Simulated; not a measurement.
Reaction (formal exchange of groups at a Ga–C bond): `C[C](=O)[GaH2]` + `CC(F)I` → `FC(I)[CH2][GaH2]` + acetaldehyde

Computed with an electronic-structure code on PBE0-D4/def2-TZVP structures; ΔE is electronic, products minus reactants. CCSD(T)/CBS adds triple-zeta CCSD(T) − MP2 to the extrapolated MP2 energy (def2 sets, frozen cores). This one scheme is used for every species. DFT in def2-TZVPP. Elements past krypton have def2 core potentials. For Ga, I outer-core shells are correlated without core-valence functions, which leaves a few kJ/mol of doubt a bond. Scalar relativity is left out up to krypton. Each species was taken in one conformer, which may not be the lowest. Close contacts that the SMILES don't draw, and that count in the energies: Ga···I 3.02 Å in `FC(I)[CH2][GaH2]`.

`C[C](=O)[GaH2]`:

```xyz
9

C     0.427   -1.038    0.944
C    -0.229   -0.334   -0.196
O    -0.956   -0.909   -0.988
Ga   -0.270    1.532   -0.901
H     0.127   -0.561    1.882
H     0.165   -2.098    0.957
H     1.512   -0.917    0.864
H    -1.476    2.439   -0.486
H     0.701    1.886   -2.075
```

`CC(F)I`:

Cartesian coordinates in Å:
```
C -0.196 -0.805 0.042
C 0.260 0.618 0.141
F -0.409 1.264 1.135
I -0.065 1.683 -1.716
H -1.261 -0.855 -0.188
H 0.358 -1.328 -0.737
H -0.016 -1.301 1.000
H 1.329 0.724 0.323
```

`FC(I)[CH2][GaH2]`:

Cartesian coordinates in Å:
```
F 1.044 1.673 0.617
C 0.812 0.371 0.889
I 2.103 -0.826 -0.488
C -0.595 -0.024 0.604
Ga -0.736 -0.316 -1.386
H 1.230 0.139 1.869
H -0.807 -0.969 1.108
H -1.258 0.746 1.010
H -0.509 0.905 -2.341
H -1.283 -1.699 -1.882
```

`CC=O`:

Z-matrix (Å, degrees):
```
C
C 1 1.494
H 1 1.089 2 111.0
H 1 1.095 2 109.4 3 121.8
H 1 1.095 2 109.4 3 -121.8
O 2 1.200 1 124.8 3 -0.1
H 2 1.113 1 115.0 3 179.9
```

CCSD(T)/CBS gives -4.5 kcal/mol.

Problem. Another level gave -3.5 kcal/mol. Which?
A. r2SCAN-D4/def2-TZVPP
B. BLYP/def2-TZVPP
C. MP2/def2-TZVPP
D. BHLYP/def2-TZVPP

Solution. A. r2SCAN-D4 -3.5, BHLYP -1.8, MP2/def2-TZVPP -5.4, BLYP 0.3 kcal/mol.

Largest T1 diagnostic among the species: 0.017.

In def2-TZVPP, CCSD(T) changes the Hartree–Fock value by −3.0 kcal/mol (the triples alone add −0.4 kcal/mol) and MP2 changes it by −4.2 kcal/mol. From BLYP to BHLYP (50 % exact exchange), in def2-TZVPP and without D4, ΔE moves by −2.2 kcal/mol. The D4 term adds −1.7 kcal/mol with B3LYP and −0.9 kcal/mol with PBE0; it sums over pairs of atoms, weighted by their polarisabilities, and B3LYP, whose exchange is more repulsive, gets the larger term.

B3LYP here is the variant with VWN-RPA as its local correlation; programs differ in this.

CCSD(T)/CBS has its own doubt, a few kJ/mol and more with outer-core shells, so smaller differences from it don't rank the levels.

Wall-clock times of runs on species here (7 to 10 atoms): PBE0-D4/def2-TZVPP single point (4 runs), 0.75 to 7.5 s each on 2 to 4 threads; r2SCAN-D4/def2-TZVPP single point (4 runs), 1.6 to 8.5 s each on 2 to 4 threads; PBE0-D4/def2-TZVP relaxation (4 runs), 12 s to 1.7 min each on 2 to 4 threads, plus one NVIDIA H100 GPU for one of the runs; CCSD(T)/def2-TZVPP single point (4 runs), 8.5 s to 3.1 min each on 2 to 4 threads, plus one NVIDIA H100 GPU for one of the runs; PBE0-D4/def2-TZVP vibrational analysis (4 runs), 21 s to 2.6 min each on 2 to 4 threads, plus one NVIDIA H100 GPU for one of the runs. They ran on various AMD EPYC and Arm Neoverse processors (where recorded). Some hosts and some GPUs were shared, so the times are rough. The program was a development build.
